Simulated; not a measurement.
One change: `CC[BH][AlH][CH3]` becomes `CC[BH][AlH2]`.

PBE0-D4/def2-TZVP geometries, multiplicity 1. Each molecule was computed in one conformer, which needn't be the lowest.

| property | `CC[BH][AlH][CH3]` |
| --- | --- |
| LUMO energy (B3LYP/def2-TZVPP) / eV | -1.80 |
| HOMO energy (B3LYP/def2-TZVPP) / eV | -6.56 |
| LUMO energy (ωB97M-V/def2-TZVPP) / eV | 0.26 |
| HOMO energy (PBE0/def2-TZVPP) / eV | -6.73 |
| size of the dipole moment (B3LYP/def2-TZVPP) / D | 1.15 |
| LUMO energy (PBE/def2-TZVPP) / eV | -2.57 |

Q: What does the change do to each property? (An estimate is asked.)

A: Computed: 
```
                                        property  `CC[BH][AlH2]`  shift
             LUMO energy (B3LYP/def2-TZVPP) / eV           -1.93  -0.13
             HOMO energy (B3LYP/def2-TZVPP) / eV           -6.83  -0.27
           LUMO energy (ωB97M-V/def2-TZVPP) / eV            0.15  -0.11
              HOMO energy (PBE0/def2-TZVPP) / eV           -7.01  -0.28
size of the dipole moment (B3LYP/def2-TZVPP) / D            1.37   0.22
               LUMO energy (PBE/def2-TZVPP) / eV           -2.72  -0.15
```

With PBE0 the HOMO falls by 0.28 eV and the LUMO falls by 0.13 eV, so the gap widens by about 0.15 eV. PBE moves the HOMO by -0.30 eV and ωB97M-V by -0.27 eV. Dipoles are sizes alone; their direction can turn.

B3LYP here is the variant with VWN-RPA as its local correlation; programs differ in this.

Positive LUMOs are unbound, so they and the gaps depend on the basis.

Wall times of runs on species here (12 to 15 atoms): PBE0-D4/def2-TZVPP single point (2 runs), 4.1 s each on 2 to 4 threads; B97M-V/def2-TZVPP single point, 16 s on 2 threads; wB97M-V/def2-TZVPP single point (2 runs), 18 to 19 s each on 2 to 4 threads; PBE0-D4/def2-TZVP relaxation (2 runs), 93 s to 2.3 min each on 2 to 4 threads; PBE0-D4/def2-TZVP vibrational analysis, 3.8 min on 2 threads. The processor was Arm Neoverse V1. The hosts were shared, and the program was a development build.
